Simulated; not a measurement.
Cf I, 98 electrons, occupied as [Rn] 5f10 7s2. All-electron calculation, Dirac Kohn-Sham, BLYP, spin-unpolarised, spherical densities, point nucleus; open shells are shared between the two j in proportion to 2j + 1. Program: a radial shooting solver on a logarithmic mesh with Libxc functionals.

Spin-orbit splittings of the eigenvalues, e(l+1/2) - e(l-1/2), with zeta = 2 splitting/(2l+1) and mean radii in bohr:

shell  occ.  splitting (eV)  zeta (eV)  <r> j=l-1/2  <r> j=l+1/2
2p        6            5275       3516      0.04098      0.05208
3p        6            1236      823.8       0.1249       0.1448
3d       10           240.6      96.25       0.1244       0.1301
4p        6           332.3      221.6       0.2858       0.3240
4d       10           59.53      23.81       0.3183       0.3293
4f       14           16.31      4.661       0.3132       0.3185
5p        6           84.56      56.37       0.6087       0.6895
5d       10           12.54      5.016       0.7580       0.7859
5f       10           1.611     0.4603        1.183        1.239
6p        6           12.91      8.606        1.461        1.747

Timing: the run behind this needed 0.25 s (wall time) on one thread (processor not recorded).
